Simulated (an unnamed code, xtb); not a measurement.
**CH7BOS: 10 structures ranked**

10 gas-phase structures of CH7BOS, found in a search over its isomers (lower ones may exist). Each was relaxed with GFN2-xTB; where two conformers were screened, the lower at r2SCAN-D4/def2-SVP is listed:

A. `[BH3-][OH+]CS`, a singlet
B. `[BH3-][SH+]CO`, a singlet
C. a singlet given by its coordinates
D. `OC[BH2-][SH2+]`, a singlet
E. a singlet given by its coordinates
F. `[BH3-][SH+]OC`, a singlet
G. `[BH3-][S@+](C)O`, a singlet
H. `C[BH2-][SH+]O`, a singlet
I. `[OH2+][BH2-]CS`, a singlet
J. `C[OH+][BH2-]S`, a singlet

E (Å):

```xyz
11

C     1.1020   -0.2823   -0.4247
B     1.2591    1.1148    0.3417
O     0.7876    0.7760    1.9614
S     0.0242    2.4593   -0.1684
H     1.7197   -1.0542    0.0304
H     1.4219   -0.1938   -1.4604
H     0.0747   -0.6511   -0.4422
H     2.3385    1.5641    0.4817
H    -0.0617    0.3210    1.8829
H     0.6382    1.6524    2.3446
H    -0.8642    1.6720   -0.7621
```

Close contacts (Å): C1–B2 1.60, B2–O3 1.72, B2–S4 1.90, C1–H5 1.09, C1–H6 1.09, C1–H7 1.09, B2–H8 1.18, O3–H9 0.97, O3–H10 0.97, S4–H11 1.33.

C (Å):

```tsv
atom	x (Å)	y (Å)	z (Å)
C	1.0564	2.0714	1.4086
B	1.0482	0.1547	-0.7365
O	-0.1669	-0.9485	-0.2994
S	1.9011	0.5353	0.8997
H	1.2083	2.8285	0.6455
H	-0.0068	1.8950	1.5541
H	1.5069	2.3889	2.3433
H	1.7365	-0.4667	-1.4600
H	0.4662	1.0760	-1.1794
H	-0.6104	-0.5224	0.4470
H	0.3366	-1.7001	0.0414
```

Close contacts (Å): C1–S4 1.83, B2–O3 1.70, B2–S4 1.88, C1–H5 1.09, C1–H6 1.09, C1–H7 1.09, B2–H8 1.18, B2–H9 1.18, O3–H10 0.97, O3–H11 0.97.

**Question.** Which do you expect lowest at r2SCAN-D4/def2-SVP, and how would the others follow?

**Answer.** Calculated order at r2SCAN-D4/def2-SVP: E (0.000), C (0.642), J (0.750), I (0.907), D (1.570), B (1.738), A (1.994), G (2.069), H (2.118), F (2.740) eV.

Energies above the lowest of each column, in eV; the last columns are at PBE0-D3(BJ)/def2-SVP geometries and were run for some of them only (a dash: not run or not comparable):

| structure | GFN2-xTB | HF/STO-3G | r2SCAN-D4/def2-SVP | PBE0-D3(BJ)/def2-SVP | CCSD(T)/def2-SVP + ΔMP2/def2-TZVPP |
| --- | --- | --- | --- | --- | --- |
| E | 0.043 | 0.000 | 0.000 | 0.000 | 0.000 |
| C | 0.116 | 0.208 | 0.642 | 0.604 | 0.547 |
| J | 0.000 | 0.150 | 0.750 | 0.773 | 0.770 |
| I | 0.562 | 0.627 | 0.907 | – | – |
| D | 0.819 | 1.317 | 1.570 | – | – |
| B | 0.694 | 1.368 | 1.738 | – | – |
| A | 0.802 | 1.006 | 1.994 | – | – |
| G | 0.602 | 1.662 | 2.069 | – | – |
| H | 1.009 | 1.859 | 2.118 | – | – |
| F | 0.936 | 2.066 | 2.740 | – | – |

CCSD(T)/def2-SVP + ΔMP2/def2-TZVPP puts E lowest of those it was run on; GFN2-xTB picks J. Some further structures that were screened fall inside this span and aren't listed. Flexible structures stand in one conformer each, not always the lowest. Frequencies (PBE0-D3(BJ)/def2-SVP) were run for C, E, J alone. ΔMP2 is the change of the MP2 energy from the smaller to the larger basis.

Over these structures GFN2-xTB departs from r2SCAN-D4/def2-SVP by 0.428 eV on average once a common shift is removed. The r2SCAN-D4/def2-SVP energy: about 1.7 s on a shared host (unnamed code).

Hardware used for the timed runs behind this: 2 threads of Arm Neoverse V1. The machines were shared, and the unnamed code was a development build.
